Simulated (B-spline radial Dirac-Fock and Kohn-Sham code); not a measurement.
**Scattering functions of Kr²⁺**

System: Kr²⁺ in the configuration [Ar] 3d10 4s2 4p4, inside a Watson sphere of charge -2 and radius 1.8 Å (a model of the Madelung potential; inside it an electron's potential energy is raised by 16.0 eV).

Input file task.json (cfg lists n, l and occupation; rrms is the nuclear radius in fm):

```json
{"items": [{
  "Z": 36,
  "q": 2,
  "cfg": [[1, 0, 2], [2, 0, 2], [2, 1, 6], [3, 0, 2], [3, 1, 6], [3, 2, 10], [4, 0, 2], [4, 1, 4]],
  "A": 84,
  "rrms": 4.1884,
  "watson": [-2, 1.8],
  "do": ["scatter"],
  "s": [0.0, 0.07, 0.09, 0.12, 0.15, 0.18, 0.23, 0.28, 0.35, 0.44, 0.55, 0.68, 0.85, 1.06, 1.32, 1.65, 2.06, 2.56, 3.2, 3.99, 4.97, 6.2, 7.73],
  "pz": [0, 0.1, 0.2, 0.3, 0.4, 0.5, 0.6, 0.8, 1.0, 1.2, 1.4, 1.6, 1.8, 2.0, 2.5, 3.0, 4.0, 5.0, 7.0, 10.0, 15.0, 20.0, 30.0, 40.0, 60.0, 100.0],
  "hv_scatter": [5000, 20000, 30000, 50000, 100000, 200000, 500000, 1000000]
}]}
```

Launch: `python xray_run.py task.json out`

Model: relativistic Hartree-Fock (Dirac-Fock) wave functions, averaged over the configuration. Program: an atomic code on a B-spline grid. f₀ is the Fourier transform of the spherical electron density, S the Waller-Hartree incoherent function, and s = sin θ/λ. The electron scattering factor follows from the Mott-Bethe formula f_e = 0.023934 Å⁻¹·(Z − f₀)/s².

| s (Å⁻¹) | f₀ | S | f_e (Å) |
| --- | --- | --- | --- |
| 0 | 34.000 | 0.000 | – |
| 0.07 | 33.099 | 1.019 | 14.168 |
| 0.09 | 32.552 | 1.602 | 10.189 |
| 0.12 | 31.557 | 2.598 | 7.385 |
| 0.15 | 30.419 | 3.654 | 5.936 |
| 0.18 | 29.209 | 4.705 | 5.017 |
| 0.23 | 27.180 | 6.355 | 3.991 |
| 0.28 | 25.277 | 7.850 | 3.274 |
| 0.35 | 22.934 | 9.698 | 2.553 |
| 0.44 | 20.393 | 11.742 | 1.929 |
| 0.55 | 17.711 | 13.917 | 1.447 |
| 0.68 | 14.891 | 16.198 | 1.093 |
| 0.85 | 11.805 | 18.785 | 0.801 |
| 1.06 | 9.096 | 21.420 | 0.573 |
| 1.32 | 7.158 | 23.924 | 0.396 |
| 1.65 | 5.913 | 26.152 | 0.264 |
| 2.06 | 4.938 | 28.033 | 0.175 |
| 2.56 | 3.883 | 29.616 | 0.117 |
| 3.2 | 2.761 | 30.931 | 0.078 |
| 3.99 | 1.896 | 31.864 | 0.051 |
| 4.97 | 1.394 | 32.510 | 0.034 |
| 6.2 | 1.120 | 33.010 | 0.022 |
| 7.73 | 0.906 | 33.415 | 0.014 |

f₀ starts at the number of electrons, 34, and has fallen to half at s ≈ 0.58 Å⁻¹. The sum of ⟨r²⟩ over the electrons is 26.05 bohr². For an ion f_e diverges as s goes to zero, because of the net charge.

Values without a named source are computed, but for edge energies of neutral atoms, which are taken from tables.
